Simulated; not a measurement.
Reaction (ligand exchange at the Si–S bond): `C[SiH2][S][GaH2]` + `OB(O)[TeH]` → `C[SiH2][Te]B(O)O` + `[SH][GaH2]`

Calculated with an electronic-structure code (gas phase, PBE0-D4/def2-TZVP geometries, no zero-point term in ΔE). CCSD(T)/CBS is the MP2 limit (def2-TZVPP, def2-QZVPP) plus CCSD(T) − MP2 in def2-TZVPP, frozen cores. DFT in def2-TZVPP. B3LYP here is the variant with VWN-RPA as its local correlation; programs differ in this. def2 core potentials past Kr. For Ga, Te outer-core shells are correlated without core-valence functions, which leaves a few kJ/mol of doubt a bond. Scalar relativity is left out up to krypton. One conformer a species, not always the lowest.

```
             level  ΔE (kcal/mol)  difference from CCSD(T)/CBS
            PBE-D4           -1.1                          0.4
           PBE0-D4           -1.3                          0.2
          B3LYP-D4           -0.9                          0.6
           ωB97M-V           -1.1                          0.4
            B2PLYP           -1.4                          0.1
            r2SCAN           -0.8                          0.7
              PBE0           -1.5                          0.0
             B3LYP           -1.3                          0.2
     HF/def2-TZVPP           -1.3                          0.2
    MP2/def2-TZVPP           -1.9                         -0.4
SCS-MP2/def2-TZVPP           -1.5                          0.0
   CCSD/def2-TZVPP           -1.2                          0.3
CCSD(T)/def2-TZVPP           -1.1                          0.4
     HF/def2-QZVPP           -1.3                          0.2
    MP2/def2-QZVPP           -2.1                         -0.6
    CCSD/CBS(def2)           -1.6                         -0.1
       CCSD(T)/CBS           -1.5                            0
```

Largest T1 diagnostic among the species: 0.013.

CCSD(T)/CBS has its own doubt, a few kJ/mol and more with outer-core shells, so smaller differences from it don't rank the levels.

Wall-clock times of runs on species here (5 to 13 atoms): PBE-D4/def2-TZVPP single point (4 runs), 1.3 to 4 s each on 2 threads, plus one NVIDIA H100 GPU for one of the runs; MP2/def2-QZVPP single point (4 runs), 4.7 to 17 s each on 2 threads, plus one NVIDIA H100 GPU for 2 of the runs; B97M-V/def2-TZVPP single point (3 runs), 5.5 to 15 s each on 2 threads; PBE0-D4/def2-TZVP vibrational analysis (3 runs), 30 to 92 s each on 2 threads, plus one NVIDIA H100 GPU for one of the runs. The processor was AMD EPYC 7R13 (where recorded). Some hosts and some GPUs were shared, so the times are rough. The program was a development build.
